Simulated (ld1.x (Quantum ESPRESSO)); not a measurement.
# PBE RRKJ dataset for Ca, scalar-relativistic all-electron reference.

ld1.x (Quantum ESPRESSO) 7.5 was run on this input:

```
&input
   title='Ca', zed=20., rel=1, dft='PBE', iswitch=3,
   config='[Ar] 3d0 4s2 4p0 4f-2',
   nld=4, rlderiv=2.25, eminld=-5.0, emaxld=5.0, deld=0.02
 /
 &inputp
   pseudotype=2, tm=.false., lloc=-1, rcloc=1.20,
   nlcc=.true., rcore=0.85,
   file_pseudopw='Ca.UPF', file_wfcaegen='ae.wfc', file_wfcncgen='nc.wfc', file_beta='beta', file_chi='chi'
 /
4
3S  1  0   2.00   0.00  1.65  1.65  0.0
3P  2  1   6.00   0.00  1.55  1.55  0.0
3D  3  2   0.00   0.00  2.05  2.05  0.0
4F  4  3  -2.00   0.15  1.65  1.65  0.0
 &test
   configts(1)='3s2 3p6 3d0 4s2 4p0'
 /
```

Command:

```bash
ld1.x < Ca.in > Ca.out
```

The program printed (shortened: banner, matrices, multipoles, cross overlaps and the repeated all-electron block are left out):

```
Program LD1 v.7.5
     --------------------------- All-electron run ----------------------------

     Ca
     scalar relativistic calculation

     atomic number is 20.00
     dft =PBE   lsd =0 sic =0 latt =0  beta=0.20 tr2=1.0E-14
     Exchange-correlation= PBE
                           (   1   4   3   4   0   0   0)
     mesh =1169 r(mesh) =  99.90979 a.u. xmin = -7.00 dx = 0.01250
     1 Ry =  13.60569312 eV, c = 137.03599908

     n l     nl                  e(Ry)          e(Ha)          e(eV)
     1 0     1S 1( 2.00)      -290.2763      -145.1381     -3949.4098
     2 0     2S 1( 2.00)       -30.4557       -15.2279      -414.3711
     2 1     2P 1( 6.00)       -24.6029       -12.3014      -334.7390
     3 0     3S 1( 2.00)        -3.4612        -1.7306       -47.0917
     3 1     3P 1( 6.00)        -2.0586        -1.0293       -28.0081
     3 2     3D 1( 0.00)        -0.1431        -0.0715        -1.9466
     4 0     4S 1( 2.00)        -0.2768        -0.1384        -3.7662
     4 1     4P 1( 0.00)        -0.1031        -0.0515        -1.4026

     final scf error:  2.2E-15 reached in  24 iterations

     Etot =   -1360.652303 Ry,    -680.326152 Ha,  -18512.617684 eV

     Ekin =    1369.896479 Ry,     684.948239 Ha,   18638.391102 eV
     Encl =   -3231.492647 Ry,   -1615.746324 Ha,  -43966.697284 eV
     Eh   =     572.906199 Ry,     286.453100 Ha,    7794.785934 eV
     Exc  =     -71.962334 Ry,     -35.981167 Ha,    -979.097437 eV

     normalization and overlap integrals

     s(1S/1S) =  1.000000  <r> =   0.0768  <r2> =    0.0079  r(max) =   0.0500
     s(2S/2S) =  1.000000  <r> =   0.3643  <r2> =    0.1572  r(max) =   0.2987
     s(2P/2P) =  1.000000  <r> =   0.3278  <r2> =    0.1330  r(max) =   0.2477
     s(3S/3S) =  1.000000  <r> =   1.1560  <r2> =    1.5427  r(max) =   0.9918
     s(3P/3P) =  1.000000  <r> =   1.2711  <r2> =    1.9075  r(max) =   1.0427
     s(3D/3D) =  1.000000  <r> =   2.3741  <r2> =    7.9611  r(max) =   1.2735
     s(4S/4S) =  1.000000  <r> =   4.0202  <r2> =   18.5504  r(max) =   3.4187
     s(4P/4P) =  1.000000  <r> =   5.4077  <r2> =   34.0718  r(max) =   4.3897

     ------------------------ End of All-electron run ------------------------

     --------------------- Generating NC pseudopotential ---------------------

      Generating local potential from pseudized AE potential:
      Matching radius rcloc =   1.2000

      Local pseudo, rcloc= 1.196 Estimated cut-off energy=    17.05 Ry

      Computing core charge for nlcc:

       r > 0.85 : true rho core
       r < 0.85 : rho core = a sin(br)/r    a=   2.01  b=   3.23

      Integrated core pseudo-charge :   2.59

      Wfc   3S  rcut= 1.656  Estimated cut-off energy=       47.98 Ry
      This function has    0 nodes for 0 < r <    1.656

      Wfc   3P  rcut= 1.536  Estimated cut-off energy=       75.78 Ry
      This function has    0 nodes for 0 < r <    1.536

      Wfc   3D  rcut= 2.074  Estimated cut-off energy=       53.95 Ry
      This function has    0 nodes for 0 < r <    2.074

      Wfc   4F  rcut= 1.656  Estimated cut-off energy=      102.01 Ry
      This function has    0 nodes for 0 < r <    1.656

     ------------------- End of pseudopotential generation -------------------

     Computing logarithmic derivative in   2.24912
     Message from routine compute phi:
     negative determinant

      ld=  -0.105764 f2ae  0.123298 faenor  0.486957
     Computing logarithmic derivative in   2.24912
     Computing the partial wave expansion
     R is outside the sphere for l=    0 j= 0.00
     R is outside the sphere for l=    1 j= 0.00
     R is outside the sphere for l=    2 j= 0.00
     R is outside the sphere for l=    3 j= 0.00

     ---------------------- Testing the pseudopotential ----------------------

     Ca
     scalar relativistic calculation

     atomic number is 20.00   valence charge is 10.00
     dft =PBE   lsd =0 sic =0 latt =0  beta=0.20 tr2=1.0E-14
     mesh =1169 r(mesh) =  99.90979 xmin = -7.00 dx = 0.01250

     n l     nl             e AE (Ry)        e PS (Ry)    De AE-PS (Ry)
     1 0     3S   1( 2.00)       -3.46117       -3.46117       -0.00000
     2 1     3P   1( 6.00)       -2.05856       -2.05856        0.00001
     3 2     3D   1( 0.00)       -0.14307       -0.14307       -0.00000
     2 0     4S   1( 2.00)       -0.27681       -0.28518        0.00837  !
     3 1     4P   1( 0.00)       -0.10309       -0.10338        0.00029

     eps = 9.6E-15  iter =  3

     Etot =   -1360.652303 Ry,    -680.326152 Ha,  -18512.617684 eV
     Etotps =   -75.261535 Ry,     -37.630768 Ha,   -1023.985351 eV

     Ekin =      25.294383 Ry,      12.647191 Ha,     344.147607 eV
     Encl =    -156.860625 Ry,     -78.430313 Ha,   -2134.197529 eV
     Ehrt =      56.824044 Ry,      28.412022 Ha,     773.130500 eV
     Ecxc =     -11.917186 Ry,      -5.958593 Ha,    -162.141580 eV
     (Ecc =      -1.202235 Ry,      -0.601118 Ha,     -16.357243 eV)
     Epseu=      11.397850 Ry,       5.698925 Ha,     155.075650 eV

     ---------------------- End of pseudopotential test ----------------------
```

ld1.x takes every shell without a wave as core, so the model core holds the 4s electrons as well and exchange and correlation see them twice. This cancels in the reference configuration, but the file is broken for other ones, and its errors say nothing about a proper core correction.

Generation and configuration tests took about 1.8 s on one core of a shared server CPU.
